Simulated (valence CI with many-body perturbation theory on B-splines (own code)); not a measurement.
# Hyperfine factors and g values of Hs76+

Computed by valence CI with perturbative core correlation (CI+MBPT): four valence electrons over a frozen Dirac-Fock core [Ar] 3d10, a basis of 11 s, 11 p, 9 d, 7 f, 5 g, 2 h, 1 i functions for each j, with the one-electron correlation potential Σ1, the two-electron term Σ2, the three-electron term Σ3, Breit, model QED; selected CI, second order for the rest (own B-spline code, finite nucleus).

The last digits are not significant, and no measured levels were compared; by estimate large intervals hold to a few tenths of a per cent, small ones and those within an open d or f shell to about a per cent.

A/g_I is the dipole constant over the nuclear g factor μ/I (μ in nuclear magnetons, uniformly magnetised nucleus), B/Q the quadrupole constant per barn. Both hold the static response of the core; the bare values leave it out. Large factors of s and p1/2 electrons are usually good to 5 to 10 %; those of open d and f shells near neutrality can be off by tens of per cent, and small factors of p3/2, d and f electrons come from cancelling terms and can be off by a factor of two or in sign, in half-filled shells by more. B is blank for J = 1/2, where it vanishes, and for nearly pure S terms. Energies count from the lowest level. Levels with J = 0 are left out.

Levels are named by their leading jj configuration (3d3/2^4 stands for four electrons in 3d with j = 3/2), which in mixed levels can hold well under half, so a name can repeat and another be missing. Letters in brackets count levels of one name in rising energy.

| Level | E (× 10³ cm⁻¹) | g | A/g_I (MHz) | A/g_I bare | B/Q (MHz/b) | B/Q bare |
| --- | --- | --- | --- | --- | --- | --- |
| (4s^2 4p1/2 4p3/2) J=1 | 6146.8 | 1.489 | -1330000 | -1300000 | 310000 | 303000 |
| (4s^2 4p1/2 4p3/2) J=2 | 6200.8 | 1.155 | 1850000 | 1810000 | 597000 | 584000 |
| (4s 4p1/2^2 4p3/2) J=2 | 7749.7 | 1.499 | 4190000 | 4090000 | 602000 | 588000 |
| (4s 4p1/2^2 4p3/2) J=1 | 7938.6 | 1.118 | -3570000 | -3490000 | 329000 | 322000 |
| (4s^2 4p1/2 4d3/2) J=2 | 8396.4 | 0.750 | 1770000 | 1730000 | 129000 | 128000 |
| (4s^2 4p1/2 4d3/2) J=1 | 8668.4 | 0.841 | -1600000 | -1560000 | 66600 | 65900 |
| (4s^2 4p1/2 4d5/2) J=2 | 9684.8 | 1.279 | -1010000 | -984000 | 85200 | 83400 |
| (4s^2 4p1/2 4d5/2) J=3 | 9703.6 | 1.099 | 1150000 | 1120000 | 93700 | 91800 |
| (4s 4p1/2^2 4d3/2) J=1 | 10017 | 0.470 | -3850000 | -3750000 | 58200 | 57600 |
| (4s 4p1/2^2 4d3/2) J=2 | 10075 | 1.103 | 4100000 | 4000000 | 114000 | 113000 |
| (4s 4p1/2^2 4d5/2) J=3 | 11270 | 1.327 | 2680000 | 2620000 | 93000 | 91000 |
| (4s 4p1/2^2 4d5/2) J=2 | 11381 | 1.039 | -2590000 | -2520000 | 75600 | 74200 |
| (4s^2 4p1/2 4f5/2) J=3 | 12054 | 0.812 | 1130000 | 1100000 | 34800 | 31000 |
| (4s^2 4p1/2 4f5/2) J=2 | 12141 | 0.890 | -1040000 | -1010000 | 13400 | 10800 |
| (4s^2 4p3/2^2) J=2 | 12404 | 1.304 | 228000 | 219000 | 28900 | 28200 |
| (4s^2 4p1/2 4f7/2) J=3 | 12479 | 1.193 | -769000 | -748000 | 24500 | 19000 |
| (4s^2 4p1/2 4f7/2) J=4 | 12485 | 1.072 | 842000 | 824000 | 22700 | 16600 |
| (4s 4p1/2^2 4f5/2) J=2 | 13678 | 0.656 | -2610000 | -2540000 | 8870 | 6260 |
| (4s 4p1/2^2 4f5/2) J=3 | 13699 | 1.056 | 2700000 | 2630000 | 12900 | 9650 |
| (4s 4p1/2 4p3/2^2) J=2 [a] | 13821 | 1.542 | 2360000 | 2300000 | 72000 | 70500 |
| (4s 4p1/2 4p3/2^2) J=3 | 13958 | 1.309 | 3880000 | 3780000 | 13800 | 13600 |
| (4s 4p1/2^2 4f7/2) J=4 | 14078 | 1.244 | 2020000 | 1980000 | 9380 | 3450 |
| (4s 4p1/2^2 4f7/2) J=3 | 14133 | 1.013 | -1950000 | -1890000 | 8400 | 3140 |
| (4s 4p1/2 4p3/2^2) J=1 [a] | 14138 | 1.302 | 3610000 | 3510000 | -421000 | -411000 |
| (4s 4p1/2 4p3/2^2) J=2 [b] | 14148 | 1.081 | 75000 | 70100 | -34900 | -34300 |
| (4s 4p1/2 4p3/2^2) J=1 [b] | 14170 | 1.327 | 2370000 | 2310000 | 353000 | 346000 |
| (4s^2 4p3/2 4d3/2) J=2 | 14773 | 1.049 | 111000 | 108000 | -14800 | -14500 |
| (4s^2 4p3/2 4d3/2) J=3 | 14789 | 1.066 | 231000 | 226000 | 716000 | 702000 |
| (4s^2 4p3/2 4d3/2) J=1 | 14801 | 1.082 | 260000 | 254000 | -294000 | -288000 |
| (4p1/2^2 4p3/2^2) J=2 | 15735 | 1.302 | 399000 | 384000 | 26300 | 25700 |
| (4s^2 4p3/2 4d5/2) J=4 | 15777 | 1.238 | 130000 | 126000 | 736000 | 720000 |
| (4s^2 4p3/2 4d5/2) J=2 | 15858 | 1.212 | 78900 | 78500 | -407000 | -398000 |
| (4s^2 4p3/2 4d5/2) J=3 | 16006 | 1.214 | 141000 | 138000 | -57800 | -56300 |
| (4s 4p1/2 4p3/2 4d3/2) J=1 [a] | 16033 | 1.099 | 1380000 | 1340000 | -284000 | -279000 |

Cost: the calculation behind this took 6.1 min (wall time) on one thread of Arm Neoverse N1. The host was shared with other jobs.
